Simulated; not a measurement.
Species: B5H8N5, start 2 (charge 0, multiplicity 1), formula H$_{8}$B$_{5}$N$_{5}$.

How many basis functions does frozen-core CCSD(T)/def2-TZVPP // PBE0-D3(BJ)/def2-SVP use, how many core orbitals are frozen, and how many electrons are correlated?

422 basis functions and 10 frozen orbitals, which leaves 48 correlated electrons. Core time is of the order of hours.
